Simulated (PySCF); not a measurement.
Molecule: 3-Bromothiophene (Brc1ccsc1, C4H3BrS).

Molfile (atoms numbered from 1):
```
C4H3BrS
     RDKit          3D

  9  9  0  0  0  0  0  0  0  0999 V2000
    1.6081   -0.3165    2.2213 Br  0  0  0  0  0  0  0  0  0  0  0  0
    0.6100   -0.0085    0.6638 C   0  0  0  0  0  0  0  0  0  0  0  0
   -0.6244   -0.6665    0.3922 C   0  0  0  0  0  0  0  0  0  0  0  0
   -1.1505   -0.2671   -0.8062 C   0  0  0  0  0  0  0  0  0  0  0  0
   -0.1569    0.8925   -1.5911 S   0  0  0  0  0  0  0  0  0  0  0  0
    0.9922    0.8686   -0.3168 C   0  0  0  0  0  0  0  0  0  0  0  0
   -1.0851   -1.3958    1.0580 H   0  0  0  0  0  0  0  0  0  0  0  0
   -2.0778   -0.5975   -1.2724 H   0  0  0  0  0  0  0  0  0  0  0  0
    1.8845    1.4908   -0.3488 H   0  0  0  0  0  0  0  0  0  0  0  0
  1  2  1  0
  2  3  1  0
  3  4  2  0
  4  5  1  0
  5  6  1  0
  6  2  2  0
  3  7  1  0
  4  8  1  0
  6  9  1  0
M  END
```

Geometry PBE0-D3(BJ)/def2-SVP throughout; GIAO in PySCF, gas phase, one conformer, non-relativistic; equivalent atoms averaged; functional PBE0.

(1) How do the absolute shieldings σ depend on the basis set? (ppm; last column core-seconds on shared hosts with different chips, so compare them loosely)

(2) Which nucleus moves most, in ppm?

(3) Taking the largest basis, pcSseg-2 (292 functions), as the yardstick, rank the others by their worst heavy-atom deviation.

Answers

(1) 
```tsv
basis set	functions	Br1	C4	C6	C2	C3	S5	H8	H9	H7	core-s
STO-3G	50	2670.6	115.8	119.2	125.5	128.2	527.5	26.04	26.31	26.51	6.7
pcSseg-0	80	2189.9	50.4	53.8	59.0	54.8	310.2	26.02	26.27	26.20	10
6-31G	82	2324.2	71.5	72.5	77.8	74.4	356.5	25.52	25.70	25.66	14
6-31G*	112	2267.2	72.3	72.9	74.7	70.9	331.2	25.06	25.23	25.15	21
cc-pVDZ	116	2244.0	68.9	70.9	69.7	68.4	340.8	24.21	24.41	24.48	24
def2-SVP	121	2216.3	66.6	68.9	68.7	67.1	343.2	24.46	24.63	24.59	23
pcSseg-1	148	2131.2	51.2	53.3	53.9	48.9	266.3	24.10	24.22	24.19	24
aug-cc-pVDZ	182	2261.3	67.2	69.4	69.4	68.1	333.9	23.96	24.20	24.30	35
def2-TZVP	227	2187.3	54.6	56.8	53.9	51.4	229.2	24.10	24.30	24.35	56
cc-pVTZ	239	2207.6	55.5	57.6	56.8	53.0	292.5	23.93	24.13	24.25	52
pcSseg-2	292	2137.3	47.0	49.3	47.9	44.5	250.0	23.84	24.00	24.02	28
```

(2) Br1 (bromine bonded to C): from 2131.2 ppm with pcSseg-1 to 2670.6 ppm with STO-3G. The smallest spread is 2.20 ppm, at H8. Proton shifts span only some 12 ppm, so a few tenths of a ppm matter as much there as several ppm in carbon.

(3) pcSseg-1 16.3 ppm (148 functions), def2-TZVP 50.0 ppm (227 functions), pcSseg-0 60.2 ppm (80 functions), cc-pVTZ 70.3 ppm (239 functions), def2-SVP 93.2 ppm (121 functions), cc-pVDZ 106.7 ppm (116 functions), aug-cc-pVDZ 124.0 ppm (182 functions), 6-31G* 129.9 ppm (112 functions), 6-31G 186.9 ppm (82 functions), STO-3G 533.4 ppm (50 functions).

Relativistic effects, spin–orbit coupling among them, are left out; they matter for Br and for the light atoms bonded to it.

A small basis that lands close on one nucleus may do so by chance; judge by the trend and by all nuclei.

Hardware used for the timed runs behind this: one thread of Arm Neoverse N1 or Intel Xeon Platinum 8259CL (where recorded). Some machines were shared with other jobs.
